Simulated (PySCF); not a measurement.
AsF2GaH4, neutral, multiplicity 1. Atoms are numbered in the order given.

```xyz
8

Ga    -1.1119     0.3348     0.0000
H     -1.4777     1.8432     0.0000
F     -1.2530    -0.6532     1.4627
F     -1.2530    -0.6532    -1.4627
As     1.5651     0.0042     0.0000
H      2.4667     0.4308    -1.1405
H      1.9182    -1.4656     0.0000
H      2.4667     0.4308     1.1405
```

Coordinates come from a B3LYP-D3(BJ)/def2-SVP optimisation. The structure was generated by enumeration; whether it is a known compound was not checked.

The numbers are results of PBE/pcSseg-1 (PySCF), not measurements.

GIAO shieldings, no solvent; atoms alike by connectivity are averaged. δ = σ(ref) − σ: ¹H against TMS (σ = 31.49 ppm); ¹⁹F against CFCl3 (σ = 133.6 ppm); ⁷⁵As against AsH3 (σ = 1870.9 ppm), references at their B3LYP-D3(BJ)/def2-TZVP geometries, non-relativistic.

```json
[
 {"atoms": "H2", "nucleus": "¹H", "count": "1", "δ (ppm)": "[?]"},
 {"atoms": "H6, H7, H8", "nucleus": "¹H", "count": "3", "δ (ppm)": "3.85"},
 {"atoms": "F3, F4", "nucleus": "¹⁹F", "count": "2", "δ (ppm)": "-169.8"},
 {"atoms": "As5", "nucleus": "⁷⁵As", "count": "1", "δ (ppm)": "[?]"}
]
```

Complete the blanks. (The exact figures need the calculation; the answer reports its results.)


- H2, δ (ppm): 5.72
- As5, δ (ppm): 118.9
